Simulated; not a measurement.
Reactions of C₃H₉FS₃Zr, SMILES `C[S][Zr]([F])([S]C)[S]C`.

Gas-phase electronic energies from the program, PBE0-D4/def2-TZVP geometries. CBS: MP2 limit from def2 TZ/QZ plus the TZ coupled-cluster correction, frozen cores. This one scheme is used for every species. DFT in def2-TZVPP. B3LYP here is the variant with VWN-RPA as its local correlation; programs differ in this. Elements past krypton have def2 core potentials. For Ge, In, Zr outer-core shells are correlated without core-valence functions, which leaves a few kJ/mol of doubt a bond. Scalar relativity is left out up to krypton. Each species was taken in one conformer, which may not be the lowest. Close contacts that the SMILES don't draw, and that count in the energies: H···Zr 2.50 Å in `C[S][Zr]([F])([S]C)[S]C`; H···Zr 2.51 Å in `C[S][Zr]([OH])([S]C)[S]C`; H···Zr 2.66 Å in `C[S][Zr]([Cl])([S]C)[S]C`.

| reaction | CCSD(T)/CBS(def2) (kcal/mol) |
| --- | --- |
| `C[S][Zr]([F])([S]C)[S]C` + `C[O][GeH]([F])[S]C` → `C[S][Zr]([S]C)([S]C)[S]C` + `C[O][GeH]([F])[F]` | 16.5 |
| `C[S][Zr]([F])([S]C)[S]C` + CH₃SH → `C[S][Zr]([S]C)([S]C)[S]C` + H–F | 20.3 |
| `C[S][Zr]([F])([S]C)[S]C` + H₂O → `C[S][Zr]([OH])([S]C)[S]C` + H–F | ? |
| `C[S][Zr]([F])([S]C)[S]C` + `[Cl][InH][GeH3]` → `C[S][Zr]([Cl])([S]C)[S]C` + `[F][InH][GeH3]` | 14.7 |
| `C[S][Zr]([F])([S]C)[S]C` + HCl → `C[S][Zr]([Cl])([S]C)[S]C` + H–F | 1.0 |

Q: Fill in the missing values. (Estimate.)

A: The calculation gave: `C[S][Zr]([F])([S]C)[S]C` + H₂O → `C[S][Zr]([OH])([S]C)[S]C` + H–F: +10.4 kcal/mol.

Largest T1 diagnostic: 0.017, for `C[S][Zr]([S]C)([S]C)[S]C`.

Wall-clock times of runs on species here (2 to 21 atoms): PBE0-D4/def2-TZVPP single point (12 runs), 0.15 to 10 s each on 2 to 5 threads, plus one NVIDIA H100 GPU for 5 of the runs; PBE0-D4/def2-TZVP relaxation (12 runs), 0.65 s to 4.6 min each on 2 to 5 threads, plus one NVIDIA H100 GPU for 5 of the runs. They ran on various AMD EPYC, Arm Neoverse and Intel Xeon processors (where recorded). Some hosts and some GPUs were shared with other jobs. The program was a development build.
